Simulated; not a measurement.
The numbers below are computed, except where a source is named.
Species: Cm4+. Configuration: [Rn] 5f6. Level of theory: scalar-relativistic Kohn-Sham, r2SCAN, spin-polarised, spherical densities, finite nucleus; open shells are filled with parallel spins first (spin-orbit coupling, left out, can overturn this in heavy ions); meta-GGA in the generalised Kohn-Sham scheme; Fermi nuclear charge, rms radius 5.8153 fm (a radial shooting solver on a logarithmic mesh with Libxc functionals). Some entries of the table are withheld. Estimate them.

| orbital | occ. | eigenvalue (eV) | r(max) (bohr) | <1/r> (bohr^-1) |
|---|---|---|---|---|
| 1s down | 1 | -128884.1 | 0.007508 | 132.6 |
| 1s up | 1 | -128884.1 | 0.007508 | 132.6 |
| 2s down | 1 | -24574.09 | 0.04517 | 31.31 |
| 2s up | 1 | -24574.08 | 0.04517 | 31.31 |
| 2p up | 3 | -20113.68 | 0.03908 | 25.51 |
| 2p down | 3 | -20113.68 | 0.03908 | 25.51 |
| 3s up | 1 | -6339.548 | 0.1282 | 11.51 |
| 3s down | 1 | -6338.433 | 0.1282 | 11.51 |
| 3p up | 3 | -5109.853 | 0.1320 | 9.888 |
| 3p down | 3 | -5108.681 | 0.1320 | 9.889 |
| 3d up | 5 | -4107.217 | 0.1083 | 9.115 |
| 3d down | 5 | -4106.327 | 0.1082 | 9.116 |
| 4s up | 1 | -1697.494 | 0.2848 | 5.030 |
| 4s down | 1 | -1696.983 | 0.2849 | 5.028 |
| 4p up | 3 | -1295.076 | 0.3062 | 4.383 |
| 4p down | 3 | -1294.756 | 0.3063 | 4.381 |
| 4d up | 5 | -911.7019 | 0.3089 | 3.955 |
| 4d down | 5 | -911.2937 | 0.3090 | 3.954 |
| 4f up | 7 | -515.1915 | 0.2667 | 3.612 |
| 4f down | 7 | -514.2811 | 0.2669 | 3.612 |
| 5s up | 1 | -420.7166 | 0.5872 | 2.285 |
| 5s down | 1 | -417.5712 | 0.5855 | 2.298 |
| 5p up | 3 | -294.6270 | 0.6535 | 1.964 |
| 5p down | 3 | -290.2416 | 0.6511 | 1.977 |
| 5d up | 5 | -166.1588 | 0.7315 | 1.650 |
| 5d down | 5 | -160.8220 | 0.7284 | 1.660 |
| 6s up | 1 | -97.6035 | 1.225 | (1) |
| 6s down | 1 | -93.4389 | 1.235 | (2) |
| 6p up | 3 | -65.1007 | 1.449 | 0.8158 |
| 6p down | 3 | -62.3017 | 1.467 | 0.7945 |
| 5f up | 6 | -47.9814 | 0.9051 | 1.153 |
| 5f down | 0 | -42.7477 | 0.9048 | 1.134 |

Answer. 
(1) 6s up <1/r> (bohr^-1): 1.006
(2) 6s down <1/r> (bohr^-1): 0.9846

Time and hardware: the run behind this needed 0.39 s of wall time on one thread (processor not recorded).
